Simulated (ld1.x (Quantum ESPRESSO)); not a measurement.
holmium: excitation energies, all-electron against PAW

ld1.x (Quantum ESPRESSO) 7.5 input, shortened:

```
&input
   title='Ho', zed=67., rel=1, dft='PZ', iswitch=3,
   config='[Xe] 4f11 5d0 6s0 6p0'
 /
 &inputp
   pseudotype=3, lpaw=.true., tm=.true., lloc=-1, rcloc=2.65,
   nlcc=.true., new_core_ps=.true.,
   which_augfun='BESSEL', rmatch_augfun=1.00
 /
8
6S  1  0   0.00   0.00  2.20  2.70  0.0
6S  1  0   0.00   0.45  2.20  2.70  0.0
6P  2  1   0.00   0.00  3.80  4.15  0.0
6P  2  1   0.00   0.15  3.80  4.15  0.0
5D  3  2   0.00   0.00  2.55  3.35  0.0
5D  3  2   0.00   0.30  2.55  3.35  0.0
4F  4  3  11.00   0.00  1.00  1.25  0.0
4F  4  3   0.00   0.95  1.00  1.25  0.0
 &test
   configts(1)='4f11 5d0 6s0 6p0'
 /
```

Energies are relative to the spin-unpolarised reference configuration 4f11 5d0 6s0 6p0; without spin polarisation the order of configurations can differ from experiment. Spin-polarised rows fill each open shell by Hund’s rule, majority spin first. Not all tests gave a result: 6 of 9 tests not solved or not reliable. Left out of the table: 4f11 5d0 6s2 6p0 (solver errors, printed error -2000 eV); 4f11 5d0 6s1 6p0 (solver errors, printed error -2.8 eV); 4f9 5d0 6s0 6p0 (solver errors, printed error -1384 eV); 4f11 5d1 6s1 6p0 (solver errors, printed error -2013 eV); 4f11 5d0 6s1.5 6p0 (solver errors, printed error -1961 eV); 4f11 5d0 6s2 6p0 (spin-polarised) (solver errors, printed error -2000 eV).

Its overlap operator is not positive definite in a basis up to 400 Ry (lowest eigenvalue s -0.51), so the file is unfit for use: the generalised eigenproblem breaks down once the basis is large enough, and its test numbers describe a broken file.

```tsv
valence configuration	charge	ΔE all-electron (eV)	error AE − PS (meV)
4f10 5d0 6s0 6p0	+3	26.292	-1202
4f11 5d0 6s0 6p2	0	-12.646	+39
4f11 5d0 6s0 6p0 (spin-polarised)	+2	-1.568	-18
```

Levels in the configuration 4f10 5d0 6s0 6p0:

```
level  all-electron (eV)  pseudo (eV)
   4f            -35.434      -38.205
```

These tests converged, but a pseudo level misses the all-electron one widely, so the file describes the atom poorly there or has found another state: 4f10 5d0 6s0 6p0: 4f by 2.8 eV.

The ghost test of this file was not conclusive.

Timing: the calculation behind this took 3.7 s of wall time on one thread (processor not recorded).
